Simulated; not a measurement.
HBe, charge +1, singlet, at a GFN2-xTB geometry (such geometries of metal compounds can be far from the true shape) (a state made from the parent by changing its charge); WB97X/def2-SVP.

The program was given this input:
Input:
```yaml
crystal:
  periodic: [false, false, false]
  atoms:
    - {symbol: Be, position_ang: [-0.00000000, -0.00000000, -0.27954677]}
    - {symbol: H, position_ang: [0.00000000, 0.00000000, 1.11818707]}
basis:
  gaussian:
    orbitals: def2-SVP
hamiltonian:
  xc: {name: wB97X}
total_charge: 1
```

### Question
Predict the main parts of the log of this run.

### Answer

```
Functional definition: wB97X
179 factors; integrals over basis functions are off by at most 5.7e-4 eV
71 factors; integrals over basis functions are off by at most 4.0e-6 eV
mean field evaluation 1: about -406.0898 eV, gradient 7.7e0 eV
mean field evaluation 2: about -406.3561 eV, gradient 1.0e0 eV
mean field evaluation 4: about -406.3523 eV, gradient 1.0e0 eV
mean field evaluation 8: about -406.3652 eV, gradient 1.7e-2 eV
mean field -406.36524547 eV, -14.9336473269 hartree, gradient 3.6e-5 eV, S^2 0.000000; 0 other end points of the search recorded, 0 dependent functions left out
reference -406.36522677 eV, -14.9336466396 hartree; 2, 2 occupied and 12, 12 virtual orbitals, 179 factors
Total energy: -406.36522677 eV, -14.9336466396 hartree
```
